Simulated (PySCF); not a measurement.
## Structure revision by computed shifts

A compound C5H9Cl3Si gives the data below (simulated from a calculation) and was assigned the structure `C/C([SiH3])=C(/Cl)CC(Cl)Cl`.

$^{13}$C{$^{1}$H} NMR (computed): δ 163.5 (C), 134.5 (C), 83.3 (CH), 48.7 (CH2), 22.6 (CH3).

$^{1}$H NMR (400 MHz, computed): δ 7.11 (s, 1H), 4.27 (s, 3H), 4.22 (s, 2H), 2.19 (s, 3H).

No solvent, one computed conformer, non-relativistic Hamiltonian, rapidly exchanging positions averaged. NMR shieldings at PBE0/pcSseg-1/GIAO; coordinates at the GFN2-xTB level; PySCF 2.14.0 with density-fitted response routines.

Scale: $^{1}$H, $^{13}$C vs TMS (reference shieldings calculated alike).

Problem. Compare with the shifts computed for the proposed structure, pairing carbons in order of shift.

Solution. Numbering as in the mapped SMILES `[CH3:1]/[C:2]([SiH3:3])=[C:4](/[Cl:5])[CH2:6][CH:7]([Cl:8])[Cl:9]`; H(Xn) means a hydrogen on atom n.

| atom | computed for proposal | given list | difference |
| --- | --- | --- | --- |
| C4 | 149.5 | 163.5 | -14.0 |
| C2 | 141.6 | 134.5 | +7.1 |
| C7 | 85.8 | 83.3 | +2.5 |
| C6 | 53.0 | 48.7 | +4.3 |
| C1 | 20.8 | 22.6 | -1.8 |

The rms difference is 7.4 ppm and the largest -14.0 ppm at C4 (fully substituted alkene carbon). The proposal doesn't fit.

Problem. Which isomer fits?

Solution. SMILES [SiH3]/C(=C(\C)C(Cl)Cl)CCl.

1. Carbon types of the structure: 2 × C, 1 × CH, 1 × CH2, 1 × CH3, leaving 3 H on heteroatoms.
2. δC 163.5, 134.5: fully substituted alkene carbon; an sp2 carbon of a C=C bond.
3. δC 83.3: allylic sp3 CH bonded to 2 Cl; 2 electronegative neighbours deshield it.
4. δC 48.7: allylic sp3 CH2 bonded to Cl; pulled downfield by the heteroatom.
5. δH 4.22: hydrogen on an allylic sp3 CH2 bonded to Cl; its carbon carries Cl, an electronegative neighbour.

The shifts were computed for this structure.

Carbons that carry Cl, above all several Cl atoms, come out too deshielded, partly because spin–orbit coupling is missing. Shifts are as computed. Against solution values, carbons near 30 ppm lie about +3 ppm off and those near 130 ppm about +5 ppm; carbons on Cl a further +6 ppm. Of 1309 compounds with measured shifts, 239 miss one by over three times the rms of a fit or turn the order of signals round; such compounds aren't used in these exercises. No couplings were computed; multiplicities are counted from neighbouring protons, with m where these are inequivalent, close in shift, in a saturated or five-membered ring or joined by F or P, and br s for small geminal =CH2 splittings.

Cost: of two timed runs behind this (PBE0/pcSseg-1 NMR shielding; inputs of 18 atoms), the shorter took 93 s of wall time and the longer 94 s, on one thread of Arm Neoverse N1. The hosts were shared with other jobs, which can slow a run.
